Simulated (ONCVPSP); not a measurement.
An odd input for ONCVPSP 4.0.1 (Am (Z = 95))

Command:

```bash
oncvpspr.x < Am.dat > Am.out
```

Input:

```
# ATOM AND REFERENCE CONFIGURATION
# atsym  z   nc   nv     iexc    psfile
  Am 95.00   13    4        3      upf
#
#   n    l    f
    1    0    2.00
    2    0    2.00
    2    1    6.00
    3    0    2.00
    3    1    6.00
    3    2   10.00
    4    0    2.00
    4    1    6.00
    4    2   10.00
    4    3   14.00
    5    0    2.00
    5    1    6.00
    5    2   10.00
    5    3    7.00
    6    0    2.00
    6    1    6.00
    7    0    0.50
#
# PSEUDOPOTENTIAL AND OPTIMIZATION
# lmax
    3
#
#   l,   rc,      ep,       ncon, nbas, qcut
    0    1.80    0.00    3    7    5.60
    1    2.55    0.00    4    7    6.00
    2    2.35    0.20    4    7    4.70
    3    1.75    0.00    5   10    8.60
#
# LOCAL POTENTIAL
# lloc, lpopt,  rc(5),   dvloc0
    4    5    1.45    4.00
#
# VANDERBILT-KLEINMAN-BYLANDER PROJECTORs
# l, nproj, debl
    0    2    2.00
    1    2    2.70
    2    2    3.30
    3    2    1.70
#
# MODEL CORE CHARGE
# icmod, fcfact, rcfact
    0    0.00    0.00
#
# LOG DERIVATIVE ANALYSIS
# epsh1, epsh2, depsh
    5.00   -4.00    0.02
#
# OUTPUT GRID
# rlmax, drl
    6.00    0.01
#
# TEST CONFIGURATIONS
# ncnf
    4
# nvcnf
#   n    l    f
    4
    5    3    7.00
    6    0    2.00
    6    1    6.00
    7    0    2.00
#
    4
    5    3    7.00
    6    0    2.00
    6    1    6.00
    7    0    1.00
#
    4
    5    3    7.00
    6    0    2.00
    6    1    6.00
    7    0    0.00
#
    4
    5    3    7.00
    6    0    1.00
    6    1    6.00
    7    0    2.00
#
```

This is an input that runs to its end, with one change: epsh1 and epsh2 swapped. The unchanged file is no sound one. Note: no bound ghost flagged; GHOST(+) flagged for s at 69.7 eV, p3/2 at 137.0 eV.

Problem. How does the run end?

Solution. The program refuses the input: "test_data: must have epsh2 > epsh1".

```
ONCVPSP  (Optimized Norm-Conservinng Vanderbilt PSeudopotential)
relativistic version 4.0.1

test_data: must have epsh2 > epsh1
ERROR: test_data found   1 ERROR; stopping
```
